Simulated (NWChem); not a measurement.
Al$_{2}$Cl$_{4}$F$_{2}$; SMILES of its parts [F][Al]([Cl])[Cl].[F][Al]([Cl])[Cl]

```xyz
8

Al     0.0000     1.4050     0.0000
Al     0.0000    -1.4050     0.0000
F      0.0000     0.0000     1.1688
Cl     1.8367     2.3722     0.0000
Cl    -1.8367     2.3722     0.0000
F      0.0000     0.0000    -1.1688
Cl     1.8367    -2.3722     0.0000
Cl    -1.8367    -2.3722     0.0000
```
Atoms are numbered in this order, from 1.

Program: NWChem. Pople sets run with spherical d functions. Medium grid unless said otherwise, to which SCAN and Minnesota functionals are sensitive. The geometry was optimised at PBE0/def2-SVP. Total energies of different functionals are on different scales.

```csv
level,energy (Ha),highest occupied level (eV),orbital gap (eV)
B3LYP/6-31G*,-2525.8215,-9.31,7.89
PBE/6-31G*,-2524.5013,-8.19,6.13
"LC-wPBE (HJS exchange hole, range parameter 0.4 per bohr)/6-31G*",-2524.8010,-12.52,13.56
BP86/6-31G*,-2525.9148,-8.28,6.18
r2SCAN/6-31G*,-2525.4959,-8.62,7.01
TPSSh/6-31G*,-2525.8058,-8.89,7.36
RPBE/6-31G*,-2525.4452,-8.15,6.22
KT2/6-31G*,-2546.3466,-8.30,(withheld)
CAM-B3LYP/6-31G*,-2525.7534,-10.97,10.78
TPSS/6-31G*,-2525.8525,-8.32,6.46
```

Problem. Fill in the missing entries.

Solution. 
- KT2/6-31G*, orbital gap (eV): 5.97
